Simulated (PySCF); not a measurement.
## Identify the compound

Molecular formula: C$_{6}$H$_{6}$BBrO$_{2}$. Simulated spectra:

¹H NMR (400 MHz, computed): δ 8.08 (d, 2H), 7.56 (d, 2H), 3.01 (br s, 2H).

¹³C{¹H} NMR (computed): δ 146.9 (C), 142.5 (CH), 136.8 (CH), 133.4 (C).

- PBE0/pcSseg-1 with gauge-including orbitals
- PBE0-D3(BJ)/def2-SVP geometry
- program: PySCF 2.14
- non-relativistic, fast rotation and ring inversion assumed for equivalent nuclei, one conformer, no solvent model

Referencing at the same level of theory: TMS for ¹H (31.27 ppm) and ¹³C (184.41 ppm).

Propose a structure and justify it.

Results:


4 carbon signals for 6 carbons: some carbons are equivalent by symmetry or fast rotation. Carbon types of the structure: 2 × C, 4 × CH, leaving 2 H on heteroatoms. δC 146.9: aromatic carbon bearing bromine. δC 142.5, 136.8: aromatic CH. δC 133.4: substituted aromatic carbon. δH 8.08, 7.56: hydrogen on an aromatic CH; aromatic region. δH 3.01: hydrogen on an oxygen bonded to B; exchangeable; this is the value without hydrogen bonding to other molecules.

Structure: 4-bromophenylboronic acid (SMILES OB(O)c1ccc(Br)cc1).

The data come from this structure; uniqueness wasn't tested.

Spin–orbit coupling is missing: it shields a carbon bonded to bromine, so the measured shift of such a carbon is lower than the computed one. OH and NH positions are those of a molecule without intermolecular hydrogen bonds; in solution they move with solvent, concentration and temperature, and exchange usually removes their couplings. A carbon bonded to boron is broadened by the quadrupolar boron nucleus and is often missing from a measured spectrum. Shifts are as computed. Against solution values, carbons near 30 ppm lie about +2 ppm off and those near 130 ppm about +5 ppm; carbons on Br a further +13 ppm. Of 1211 compounds with measured shifts, 218 miss one by over three times the rms of a fit or turn the order of signals round; such compounds aren't used in these exercises. No couplings were computed; multiplicities are counted from neighbouring protons, with m where these are inequivalent, close in shift, in a saturated or five-membered ring or joined by F or P, and br s for small geminal =CH2 splittings.

Timing: the PBE0/pcSseg-1 NMR shielding run behind this (16 atoms in its input) needed 22 s on one thread of AMD EPYC 9R45, with a peak memory of 1.2 GiB. The host was shared with other jobs, which can slow a run.
